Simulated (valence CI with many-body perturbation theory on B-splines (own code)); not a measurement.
**Bh67+ in three bases**

Computed by relativistic CI+MBPT: four valence electrons over a frozen Dirac-Fock core [Kr], radial functions for each j: 7 s, 7 p, 8 d, 6 f, 4 g, 1 h, with the one-electron correlation potential Σ1, the two-electron term Σ2, the three-electron term Σ3, Breit, model QED; selected CI, second order for the rest, scaled by the run's own slope (own B-spline code, finite nucleus).

No measured spectrum was set against this ion. As an estimate, large intervals hold to a few tenths of a per cent, small ones and those within an open d or f shell to about a per cent. The list stops below the first excitations out of the core. Only levels of the ground parity were solved; by the run's estimate the other parity begins above the list, which can be wrong where configurations are misplaced.

The reference run has the lowest level (4d3/2^4) J=0 and an ionisation energy of 4888.13 eV. Its largest variational space holds 14015 state functions.

Levels are named by their leading jj configuration (3d3/2^4 stands for four electrons in 3d with j = 3/2), which in mixed levels can hold well under half, so a name can repeat and another be missing.

Changed runs:
A. basis 6 s, 6 p, 5 d, 5 f, 1 g
B. basis 5 s, 5 p, 4 d, 4 f

Excitation energies of the reference run in cm⁻¹, and shifts in cm⁻¹:

| Level | Reference | A | B |
| --- | --- | --- | --- |
| (4d3/2^3 4d5/2) J=1 | 967175 | -268 | -560 |
| (4d3/2^3 4d5/2) J=4 | 1033590 | -25 | +240 |
| (4d3/2^3 4d5/2) J=2 | 1054950 | -76 | +491 |
| (4d3/2^3 4d5/2) J=3 | 1069540 | -56 | +541 |
| Ionisation energy (eV) | 4888.13 | -0.07 | -0.16 |

Cost: 3 timed runs behind this needed 30 to 41 s of wall time each, on one thread of Arm Neoverse V1. The hosts were shared, so the times are rough.
